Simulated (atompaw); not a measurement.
# Building the PAW (atompaw) potential for Mn (LDA (PW92), scalar-relativistic).

- Element: Mn (Z = 25)
- Generator: atompaw 4.2.0.5
- Type: PAW
- Functional: LDA (PW92)
- Relativity: scalar-relativistic
- Frozen core: [Ne]
- Valence charge: 15
- Reference configuration: 3s2 3p6 3d6 4s1 4p0
- Partial waves: 3s (bound): rc 1.55 bohr; 4s (bound): rc 1.45 bohr; 3p (bound): rc 1.00 bohr; 4p (bound, empty): rc 1.55 bohr; 3d (bound): rc 1.55 bohr; 3d channel at 3.15 Ry: rc 1.55 bohr
- Local potential: bessel scheme, radius 1.15 bohr
- Core correction: smooth core density matched at 0.90 bohr
- Augmentation charge: sinc compensation charge, radius 1.46 bohr; PAW radius 1.55 bohr; waves and projectors: custom polynom2 7 10 vanderbiltortho

All-electron outer shells of the reference configuration (LDA (PW92), scalar-relativistic, ld1.x):

```tsv
shell	level (eV)	outermost node (bohr)	outermost maximum (bohr)
2s	-737.42	0.08	0.23
2p	-625.04	–	0.19
3s	-81.16	0.34	0.74
3p	-50.38	0.31	0.75
4s	-4.33	1.07	2.60
3d	-3.61	–	0.77
4p	-1.02	1.18	3.74
```

Results:

```json
{
  "Ghost test": "no extra level below or beside the all-electron valence levels (s, p, d, f tested) (spherical-Bessel basis up to 400 Ry, 20 bohr box)",
  "Lowest eigenvalue of the overlap operator": "0.62 (p channel)",
  "Overlap eigenvalues printed by atompaw (projector basis)": "0.955, 1.54, 3.1, 142, 568, 1.29e+05",
  "Share of each valence orbital outside the PAW sphere": "3s 3 %, 4s 95 %, 3p 6 %, 4p 99 %, 3d 31 %"
}
```

Generation and tests took about 3.8 s on one core of a shared server CPU.
